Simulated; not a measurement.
Coulomb parameter of the 5f shell of neutral nobelium in the model configuration [Rn] 5f12.5 6d1.5 7s2, as a second difference U = [E(n + 0.25) + E(n - 0.25) - 2 E(n)] / (0.25)^2 with all orbitals relaxed. "Bare": the charge of the atom changes with n. "Screened": the 6d shell takes up the change at fixed total charge, which measures U(5f,5f) + U(6d,6d) - 2 U(5f,6d). Calculated with a radial shooting solver on a logarithmic mesh with Libxc functionals: scalar-relativistic Kohn-Sham, PBE, spin-unpolarised, spherical densities, finite nucleus; Fermi nuclear charge, rms radius 5.9 fm (estimated from 0.836 A^(1/3) + 0.57 fm).

| case | configuration | E - E(n) (eV) |
|---|---|---|
| start | [Rn] 5f12.5 6d1.5 7s2 | 0.000 |
| bare +0.25 | [Rn] 5f12.75 6d1.5 7s2 | -3.052 |
| bare -0.25 | [Rn] 5f12.25 6d1.5 7s2 | 3.775 |
| screened +0.25 | [Rn] 5f12.75 6d1.25 7s2 | -2.805 |
| screened -0.25 | [Rn] 5f12.25 6d1.75 7s2 | 3.049 |

U(bare) = 11.558 eV, U(screened by 6d) = 3.909 eV, against the Slater integral F0(5f,5f) = 24.768 eV with frozen orbitals. The step up makes a negative ion, whose loosely bound charge lowers the bare value.

Time and hardware: 5 timed runs behind this took 0.22 to 0.38 s of wall time each (median 0.28 s), on one thread (processor not recorded).
